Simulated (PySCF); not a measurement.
# Level dependence for `[GeH3][GeH3]`, Ge2H6

Geometry:
| atom | x (Å) | y (Å) | z (Å) |
| --- | --- | --- | --- |
| Ge1 | -1.172 | 0.139 | 0.000 |
| Ge2 | 1.233 | -0.124 | 0.059 |
| H3 | -1.795 | -0.819 | -1.032 |
| H4 | -1.534 | 1.584 | -0.390 |
| H5 | -1.783 | -0.163 | 1.381 |
| H6 | 1.616 | -1.564 | 0.443 |
| H7 | 1.848 | 0.840 | 1.090 |
| H8 | 1.834 | 0.191 | -1.324 |

Two-component X2C with spin–orbit coupling, PySCF, PBE0-D3(BJ)/def2-SVP geometry. At PBE/pcSseg-1 (x2c-TZVPall-2c with free s on Ge), spin–orbit X2C: σ(Ge, atom 1), ppm = 1816; σ(H3), ppm = 27.44; Vzz(Ge, atom 1), au = 0.235.

Q: How do these values move with PBE0/pcJ-1 (dyall-v2z on Ge), spin–orbit X2C; PBE0/pcJ-2 (dyall-v3z on Ge), spin–orbit X2C; B3LYP/pcJ-1 (dyall-v2z on Ge), spin–orbit X2C; BHandHLYP/pcJ-1 (dyall-v2z on Ge), spin–orbit X2C; KT2/pcJ-1 (dyall-v2z on Ge), spin–orbit X2C; PBE/pcJ-1 (dyall-v2z on Ge), spin–orbit X2C?

A: 
```
                                            level  σ(Ge, atom 1), ppm  σ(H3), ppm  Vzz(Ge, atom 1), au  basis functions
     PBE0/pcJ-1 (dyall-v2z on Ge), spin–orbit X2C                1872       27.75                0.257              226
     PBE0/pcJ-2 (dyall-v3z on Ge), spin–orbit X2C                1860       27.73                0.263              400
    B3LYP/pcJ-1 (dyall-v2z on Ge), spin–orbit X2C                1833       27.90                0.219              226
BHandHLYP/pcJ-1 (dyall-v2z on Ge), spin–orbit X2C                1898       28.05                0.183              226
      KT2/pcJ-1 (dyall-v2z on Ge), spin–orbit X2C                1883       27.77                0.276              226
      PBE/pcJ-1 (dyall-v2z on Ge), spin–orbit X2C                1818       27.63                0.276              226
```

σ(Ge, atom 1), ppm: from 1816 (PBE/pcSseg-1 (x2c-TZVPall-2c with free s on Ge), spin–orbit X2C) to 1898 (BHandHLYP/pcJ-1 (dyall-v2z on Ge), spin–orbit X2C). σ(H3), ppm: from 27.44 (PBE/pcSseg-1 (x2c-TZVPall-2c with free s on Ge), spin–orbit X2C) to 28.05 (BHandHLYP/pcJ-1 (dyall-v2z on Ge), spin–orbit X2C). Vzz(Ge, atom 1), au: from 0.183 (BHandHLYP/pcJ-1 (dyall-v2z on Ge), spin–orbit X2C) to 0.276 (KT2/pcJ-1 (dyall-v2z on Ge), spin–orbit X2C).

Timing: 7 timed runs behind this (inputs of 8 atoms) needed 31 s to 4.8 min of wall time each (median 51 s), on one thread of various AMD EPYC, Arm Neoverse and Intel Xeon processors. For example: KT2/pcJ-1 Ge:dyall-v2z NMR shielding, 31 s; PBE/pcJ-1 Ge:dyall-v2z NMR shielding, 32 s; PBE0/pcJ-1 Ge:dyall-v2z NMR shielding, 51 s; B3LYP/pcJ-1 Ge:dyall-v2z NMR shielding, 87 s; BHandHLYP/pcJ-1 Ge:dyall-v2z NMR shielding, 94 s; PBE0/pcJ-2 Ge:dyall-v3z NMR shielding, 4.8 min. The times give a sense of scale, and aren't a controlled comparison. The hosts were shared with other jobs.
